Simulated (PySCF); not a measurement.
The numbers below are computed, except where a source is named.
# CH10NOSi3

CH10NOSi3 is a small molecule (built as: Si site whose three back bonds go to OSiH3, NHSiH3, CH3), neutral, doublet. The structure, one conformer, was relaxed in the gas phase by PBE0-D3(BJ)/def2-SVP. No frequency run checks that it is a minimum.

SMILES: C[Si](N[SiH3])O[SiH3]

```tsv
atom	x (Å)	y (Å)	z (Å)
Si1	0.035	-0.976	0.586
O2	0.733	0.511	0.278
Si3	1.989	1.576	0.438
N4	-1.645	-0.626	0.313
Si5	-2.287	0.972	-0.001
C6	0.703	-2.249	-0.629
H7	2.702	1.355	1.733
H8	2.961	1.396	-0.682
H9	1.445	2.964	0.401
H10	-2.327	-1.351	0.515
H11	-1.747	1.550	-1.267
H12	-3.769	0.816	-0.134
H13	-2.018	1.945	1.102
H14	1.775	-2.436	-0.462
H15	0.559	-1.875	-1.656
H16	0.168	-3.205	-0.524
```

EPR values by unrestricted B3LYP, IGLO-III on C N O Si, pcH-1 on H.

Q: Predict g and the largest hyperfine couplings. Where does the spin sit?

A: g = 2.0005, 2.0022, 2.0027. The spin sits on Si1 (78 %, bonded to 1 C + 1 N + 1 O) by Mulliken populations.
| atom | isotope | isotropic (MHz) | dipolar, principal values (MHz) |
| --- | --- | --- | --- |
| Si1 | 29Si | -680.9 | -126.4, 61.9, 64.5 |
| C6 | 13C | 113.1 | -10.3, -9.6, 19.9 |
| O2 | 17O | -25.8 | -19.3, 9.2, 10.1 |
| H15 | 1H | 37.5 | -5.9, -0.7, 6.5 |
| N4 | 14N | 19.5 | -5.1, -4.6, 9.7 |
| H16 | 1H | -7.8 | -6.5, -2.7, 9.2 |

Q: How do the isotropic couplings move with BHandHLYP?

A: Si1 -680.9 to -714.7 MHz, C6 113.1 to 112.9 MHz, O2 -25.8 to -28.8 MHz, H15 37.5 to 37.4 MHz.

Cost: of two timed runs behind this (inputs of 16 atoms), the shorter took 82 s of wall time and the longer 83 s, on one thread of Intel Xeon 6975P-C. The hosts were shared with other jobs.
